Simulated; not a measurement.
The lanthanum ion La+, configuration [Xe] 5d1 4f1 (not the ground configuration). All-electron calculation, Dirac Kohn-Sham, BP86, spin-unpolarised, spherical densities, finite nucleus; open shells are shared between the two j in proportion to 2j + 1; Fermi nuclear charge, rms radius 4.855 fm. Program: a radial shooting solver on a logarithmic mesh with Libxc functionals.

Radial electron density D(r) = 4 pi r^2 rho(r):

```
   r/bohr * D(r) (the largest magnitude, 97, reaches the edge; | marks zero)
 0.004949 |                *
 0.005761 |                    *
 0.006761 |                        *
 0.007871 |                            *
 0.009237 |                                *
  0.01084 |                                    *
  0.01262 |                                       *
  0.01481 |                                         *
  0.01724 |                                          *
  0.02023 |                                          *
  0.02374 |                                        *
  0.02764 |                                      *
  0.03243 |                                     *
  0.03776 |                                     *
  0.04431 |                                        *
    0.052 |                                             *
  0.06053 |                                                  *
  0.07104 |                                                      *
   0.0827 |                                                      *
  0.09705 |                                                  *
   0.1139 |                                            *
   0.1326 |                                        *
   0.1556 |                                        *
   0.1826 |                                            *
   0.2126 |                                               *
   0.2494 |                                            *
   0.2904 |                                    *
   0.3408 |                         *
   0.3999 |                 *
   0.4655 |                *
   0.5463 |                  *
    0.636 |                   *
   0.7463 |                *
   0.8758 |           *
     1.02 |       *
    1.197 |     *
    1.393 |    *
    1.635 |   *
    1.918 |  *
    2.233 | *
    2.621 |*
    3.051 |*
     3.58 *
    4.201 *
    4.891 *
     5.74 *
    6.682 *
    7.841 *
    9.202 *
    10.71 *
```

D(r) has 4 maxima, at r = 0.0177, 0.0776, 0.219, 0.611 bohr, and minima at 0.0340, 0.145, 0.447 bohr, inside which lie 2.02, 11.23, 28.98 electrons.

Time and hardware: the run behind this needed 0.24 s on one thread (processor not recorded).
